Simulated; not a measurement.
Reactions of H$_{4}$Se$_{2}$Sn, SMILES `[SeH][SnH2][SeH]`.

Gas-phase electronic energies from the program, PBE0-D4/def2-TZVP geometries. CCSD(T)/CBS is the MP2 limit (def2-TZVPP, def2-QZVPP) plus CCSD(T) − MP2 in def2-TZVPP, frozen cores. This one scheme is used for every species. Functionals use def2-TZVPP. No spin–orbit coupling; open shells (•) take unrestricted orbitals. Elements past krypton have def2 core potentials. For Se, Sn outer-core shells are correlated without core-valence functions, which leaves a few kJ/mol of doubt a bond. Scalar relativity is left out up to krypton. One conformer a species, not always the lowest.

```
                                                                      reaction  PBE0-D4 (kcal/mol)  B2PLYP (kcal/mol)  PBE-D4 (kcal/mol)
                   `[SeH][SnH2][SeH]` + `COCF` → `COC(F)[SeH]` + `[SeH][SnH3]`                32.3               32.3               31.0
`[SeH][SnH2][SeH]` + `[CH3][AlH][OH]` → `[CH3][Al]([OH])[SeH]` + `[SeH][SnH3]`               -10.7              -10.3               -9.9
                           `[SeH][SnH2][SeH]` + HCl → `[Cl][SnH2][SeH]` + H₂Se                -2.6               -3.7               -2.5
                           `[SeH][SnH2][SeH]` + PH₃ → `P[SeH]` + `[SeH][SnH3]`                15.2               15.8               14.9
               `[SeH][SnH2][SeH]` + `C[SiH3]` → `[SiH3]C[SeH]` + `[SeH][SnH3]`                32.0               32.0               31.6
                           `[SeH][SnH2][SeH]` + H₂S → `[SH][SnH2][SeH]` + H₂Se                 4.3                4.2                4.1
                                `[SeH][SnH2][SeH]` → `[SeH]`• + `[SeH][SnH2]`•                66.7               64.1               66.4
                         `[SeH][SnH2][SeH]` + CH₃OH → `C[O][SnH2][SeH]` + H₂Se                15.8               13.4               14.3
                                `[SeH][SnH2][SeH]` + H₂ → `[SeH][SnH3]` + H₂Se                14.9               13.9               15.7
             `[SeH][SnH2][SeH]` + `[SiH3]Cl` → `Cl[SiH2][SeH]` + `[SeH][SnH3]`                 4.9                6.0                5.1
```

Give the CCSD(T)/CBS values in the same order. (An estimate is asked.)

Computed: 33.5, -9.8, -2.4, 17.1, 32.5, 4.8, 72.0, 13.9, 16.3, 6.3 kcal/mol.

Largest T1 diagnostic: 0.015, for `[SeH][SnH2]`•.

Wall times of runs on species here (2 to 10 atoms): PBE0-D4/def2-TZVPP single point (22 runs), 0.05 to 8 s each on 2 to 4 threads; CCSD(T)/def2-QZVPP single point (8 runs), 0.15 to 87 s each on 2 threads; CCSD(T)/def2-TZVPP single point (22 runs), 0.1 s to 3.9 min each on 2 to 4 threads, plus one NVIDIA H100 GPU for one of the runs; PBE0-D4/def2-TZVP vibrational analysis (21 runs), 0.15 s to 7.6 min each on 2 to 4 threads. They ran on various AMD EPYC, Arm Neoverse and Intel Xeon processors (where recorded). Some hosts and some GPUs were shared, and the program was a development build.
